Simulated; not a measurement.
Input (B97M-V/def2-TZVPD):

Input:
```yaml
crystal:
  periodic: [false, false, false]
  atoms:
    - {symbol: B, position_ang: [-1.14843013, -0.20711146, -0.57074051]}
    - {symbol: H, position_ang: [-2.11309867, -0.00850657, 0.29779315]}
    - {symbol: H, position_ang: [-1.98906154, 0.74003706, -0.22342433]}
    - {symbol: H, position_ang: [-1.35046174, -0.84431374, -1.53393370]}
    - {symbol: O, position_ang: [1.23993208, 0.13546234, 0.48961728]}
    - {symbol: C, position_ang: [0.21255265, 0.01077363, 0.06605486]}
basis:
  gaussian:
    orbitals: def2-TZVPD
hamiltonian:
  xc: {name: B97M-V}
total_charge: 1
magnetization: {spin_polarized: true, initial_magnetization: 1}
output: {forces: true}
```

End of the output:

```
integrals: 0.04 GiB planned
676 factors; their error is unknown
mean field: 0.61 GiB planned
mean field evaluation 1: about -3790.0851 eV, gradient 4.9e1 eV
mean field evaluation 2: about -3712.2394 eV, gradient 1.2e2 eV
mean field evaluation 4: about -3798.6916 eV, gradient 1.0e1 eV
mean field evaluation 8: about -3799.2876 eV, gradient 7.4e-2 eV
mean field evaluation 16: about -3799.2800 eV, gradient 1.1e-4 eV
mean field -3799.28003143 eV, -139.6209659105 hartree, gradient 5.8e-5 eV, S^2 0.753550; 0 other end points of the search recorded, 0 dependent functions left out
the calculation of the forces begins
reference -3799.28008646 eV, -139.6209679328 hartree; 11, 10 occupied and 130, 131 virtual orbitals, 676 factors
Total energy: -3799.28008646 eV, -139.6209679328 hartree
Atom 0 at    -1.148430    -0.207111    -0.570741 Å, force     0.050431     0.100105     0.155767 eV/Å
Atom 1 at    -2.113099    -0.008507     0.297793 Å, force     0.066872    -0.181951     0.033787 eV/Å
Atom 2 at    -1.989062     0.740037    -0.223424 Å, force     0.109472     0.075135    -0.145224 eV/Å
Atom 3 at    -1.350462    -0.844314    -1.533934 Å, force    -0.006368     0.024396     0.033521 eV/Å
Atom 4 at     1.239932     0.135462     0.489617 Å, force    -0.105227    -0.022856    -0.057866 eV/Å
Atom 5 at     0.212553     0.010774     0.066055 Å, force    -0.115181     0.005170    -0.019985 eV/Å
Dipole moment:    -0.890844     0.104354    -0.062132 e Å
```
